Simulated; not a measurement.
Reactions of CH4ClGaS, SMILES `C[S][GaH][Cl]`.

Gas-phase electronic energies from the program, PBE0-D4/def2-TZVP geometries. CBS: MP2 limit from def2 TZ/QZ plus the TZ coupled-cluster correction, frozen cores. This one scheme is used for every species. Elements past krypton have def2 core potentials. For Br, Ga, Ge, Sn outer-core shells are correlated without core-valence functions, which leaves a few kJ/mol of doubt a bond. Scalar relativity is left out up to krypton. One conformer a species, not always the lowest.

(1) Order these by ΔE at CCSD(T)/CBS, lowest first. (Best estimate.)
A. `C[S][GaH][Cl]` + `C[S][Ge][SH]` → `[SH][GaH][Cl]` + `C[S][Ge][S]C`
B. `C[S][GaH][Cl]` + `[CH3][Sn][NH2]` → `[CH3][GaH][Cl]` + `C[S][Sn][NH2]`
C. `C[S][GaH][Cl]` + `OC(F)[SiH3]` → `[F][GaH][Cl]` + `CSC(O)[SiH3]`
D. `C[S][GaH][Cl]` + `C#COCF` → `C#COC(C)F` + `[SH][GaH][Cl]`
E. `C[S][GaH][Cl]` + H₂O → `[OH][GaH][Cl]` + CH₃SH
F. `C[S][GaH][Cl]` + HBr → `[Cl][GaH][Br]` + CH₃SH
G. `C[S][GaH][Cl]` + `CCN(C)C` → `CC[N](C)[GaH][Cl]` + `CSC`

Largest T1 diagnostic: 0.016, for `[CH3][Sn][NH2]`.

## Answers

(1) D (-42.5 kJ/mol), F (-32.5 kJ/mol), B (-23.2 kJ/mol), C (-14.2 kJ/mol), A (-4.6 kJ/mol), G (+24.2 kJ/mol), E (+32.6 kJ/mol).

Wall times of runs on species here: PBE0-D4/def2-TZVP vibrational analysis (16 runs), 0.8 s to 3.3 min each. They ran on 2 to 4 threads of various AMD EPYC, Arm Neoverse and Intel Xeon processors (where recorded), plus one NVIDIA H100 GPU for 2 of the runs. Some shared hosts and GPUs; development build.
